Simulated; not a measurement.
Reactions of H$_{6}$SeSi$_{2}$, SMILES `[SiH3][SiH2][SeH]`.

Calculated with an electronic-structure code (gas phase, PBE0-D4/def2-TZVP geometries, no zero-point term in ΔE). CBS: MP2 limit from def2 TZ/QZ plus the TZ coupled-cluster correction, frozen cores. This one scheme is used for every species. Double bonds are as drawn, so ΔE can hold a change between cis and trans. For Se outer-core shells are correlated without core-valence functions, which leaves a few kJ/mol of doubt a bond. Scalar relativity is left out up to krypton. One conformer a species, not always the lowest.

(1) Order these by ΔE at CCSD(T)/CBS, lowest first. (An estimate is asked.)
A. `[SiH3][SiH2][SeH]` + `NC(N)(F)F` → `[SiH3][SeH]` + `NC(F)(F)N[SiH3]`
B. `[SiH3][SiH2][SeH]` + `[AlH2][SiH2]P` → `P[SiH2][SeH]` + `[AlH2][SiH2][SiH3]`
C. `[SiH3][SiH2][SeH]` + `C[SiH2]C` → `C[SiH2][SiH2][SeH]` + `C[SiH3]`
D. `[SiH3][SiH2][SeH]` + `C/N=C\N` → `C/N=C\[SiH3]` + `N[SiH2][SeH]`
E. `[SiH3][SiH2][SeH]` + H₂Se → `[SeH][SeH]` + `[SiH3][SiH3]`

Largest T1 diagnostic: 0.014, for `[AlH2][SiH2]P`.

Results:

(1) D (-48.1 kJ/mol), A (-39.6 kJ/mol), B (-9.1 kJ/mol), C (+0.3 kJ/mol), E (+64.3 kJ/mol).

Wall times of runs on species here (3 to 12 atoms): PBE0-D4/def2-TZVP relaxation (16 runs), 2.9 to 92 s each; PBE0-D4/def2-TZVP vibrational analysis (14 runs), 4.5 s to 3.1 min each. They ran on 2 to 4 threads of various AMD EPYC, Arm Neoverse and Intel Xeon processors (where recorded). Some hosts were shared, so the times are rough. The program was a development build.
